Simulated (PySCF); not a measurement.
# How methods differ on the ionisation energy of Cf⁹⁰⁺

Cf⁹⁰⁺ [He] 2s2 2p4 (3P) → Cf⁹¹⁺ [He] 2s2 2p3 (4S), as a difference of total energies. All numbers are calculated (PySCF 2.14, the spin-free X2C one-electron Hamiltonian (Gaussian nucleus), in an even-tempered Gaussian basis (18 s from 80 bohr⁻², ratio 2.2; 13 p from 100 bohr⁻², ratio 2.2; 5 d from 400 bohr⁻², ratio 2.4; 5 f from 590 bohr⁻², ratio 2.4; 4 g from 890 bohr⁻², ratio 2.4)). Correlated levels: nothing frozen; virtual orbitals above 40 to 60 times the deepest correlated orbital energy dropped. The calculations carry no spin-orbit coupling.

```csv
method,ionisation energy (eV)
UHF,31500.1
LDA,31486.4
PBE,31504.6
PBE0,31503.9
r2SCAN,31509.5
B2PLYP,31504.4
BLYP,31507.0
MP2 (all electrons),31502.2
SCS-MP2 (all electrons),31502.3
```

Question: How much does correlation contribute at MP2 (all electrons)?

Answer: 31502.2 − (31500.1) = 2.1 eV, measured against UHF.

Spin-orbit coupling is strong in these open shells (close to jj coupling). The scalar numbers leave it out and a first-order estimate fails, so it can dominate the gap to the real levels.

For this ion Breit and QED terms and the two-electron picture change, all absent here, outweigh the differences among the correlated methods.

For comparison: 30000 ± 300 eV (theoretical estimate listed by NIST; NIST Atomic Spectra Database, ionization energies).
